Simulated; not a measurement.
## Abstraction of F: C3H5F + C2H3Sn → C3H5 + C2H3FSn

Species: C3H5F (allyl fluoride) `C=CCF`, singlet; C2H3Sn `C#[C][SnH2]`, doublet; C3H5 `[CH2]C=C`, doublet; C2H3FSn `C#[C][SnH2][F]`, singlet. A radical takes F: the energy is the difference in strength between the C–F bond broken and the Sn–F bond made.

Shapes, held fixed at every level: PBE0-D4/def2-TZVP. Flexible molecules stand in one conformer, not always the lowest. Programs: an electronic-structure code. Electronic energies: no zero-point or thermal term.

| level | kind | ΔE (kJ/mol) |
| --- | --- | --- |
| HF/def2-TZVPP | Hartree–Fock | -110.6 |
| PBE-D4/def2-TZVPP | GGA | -72.4 |
| B3LYP-D4/def2-TZVPP | global hybrid | -81.3 |
| PBE0-D4/def2-TZVPP | global hybrid | -74.8 |
| wB97M-V/def2-TZVPP | range-separated hybrid | -73.1 |
| wB97X-V/def2-TZVPP | range-separated hybrid | -82.3 |
| B2PLYP/def2-TZVPP | double hybrid | -79.7 |

B2PLYP/def2-TZVPP gives ΔE = -79.7 kJ/mol; the levels span -110.6 to -72.4. The median of the levels is -79.7. No measured value is set beside it here. Spin contamination: C2H3Sn (⟨S²⟩ up to 0.79), C3H5 (⟨S²⟩ up to 0.95). Open shells run unrestricted. For atoms past krypton def2 sets carry core potentials with scalar relativity. Outer-core shells of Sn are correlated, in sets that cover them unevenly.

Cost: 32 timed runs behind this (inputs of 6 to 9 atoms) took 1.5 s to 3.2 min of wall time each (median 6.5 s), on 1 to 2 threads of AMD EPYC 9R45 (Zen 5), where recorded. Some hosts were shared with other jobs. The program was a development build.
